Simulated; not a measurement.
Reactions of `[F][GeH2][CH2][GeH3]`.

Computed with an electronic-structure code on PBE0-D4/def2-TZVP structures; ΔE is electronic, products minus reactants. CBS: MP2 limit from def2 TZ/QZ plus the TZ coupled-cluster correction, frozen cores. This one scheme is used for every species. For Ge outer-core shells are correlated without core-valence functions, which leaves a few kJ/mol of doubt a bond. Scalar relativity is left out up to krypton. One conformer a species, not always the lowest.

Question: Order these by ΔE at CCSD(T)/CBS, lowest first. (Best estimate.)
A. `[F][GeH2][CH2][GeH3]` + `CF` → `FC[CH2][GeH2][F]` + GeH₄
B. `[F][GeH2][CH2][GeH3]` + `CNBF` → `C[NH][GeH2][F]` + `FB[CH2][GeH3]`
C. `[F][GeH2][CH2][GeH3]` + `C#N` → `N#[C][GeH3]` + `[CH3][GeH2][F]`
D. `[F][GeH2][CH2][GeH3]` + `CO[SiH2]S` → `CO[SiH2][S][GeH3]` + `[CH3][GeH2][F]`
E. `[F][GeH2][CH2][GeH3]` + `NC(O)S[SiH3]` → `N[CH](O)[GeH2][F]` + `[SiH3]S[CH2][GeH3]`
F. `[F][GeH2][CH2][GeH3]` + `N=C1O[SiH2]1` → `[GeH3]/[N]=C1\O[SiH2]1` + `[CH3][GeH2][F]`
G. `[F][GeH2][CH2][GeH3]` + CH₄ → `[CH3][GeH2][F]` + `[CH3][GeH3]`
H. `[F][GeH2][CH2][GeH3]` + `BNC=C` → `B[N]([GeH3])C=C` + `[CH3][GeH2][F]`

Answer: D (-62.4 kJ/mol), C (-32.8 kJ/mol), F (-21.2 kJ/mol), H (-9.5 kJ/mol), G (+9.7 kJ/mol), A (+24.8 kJ/mol), E (+45.5 kJ/mol), B (+94.4 kJ/mol).

Largest T1 diagnostic: 0.017, for `N=C1O[SiH2]1`.

Wall-clock times of runs on species here: PBE0-D4/def2-TZVP vibrational analysis (15 runs), 1.7 s to 3.5 min each. They ran on 2 to 4 threads of various AMD EPYC and Arm Neoverse processors (where recorded), plus one NVIDIA H100 GPU for one of the runs. Some shared hosts and GPUs; development build.
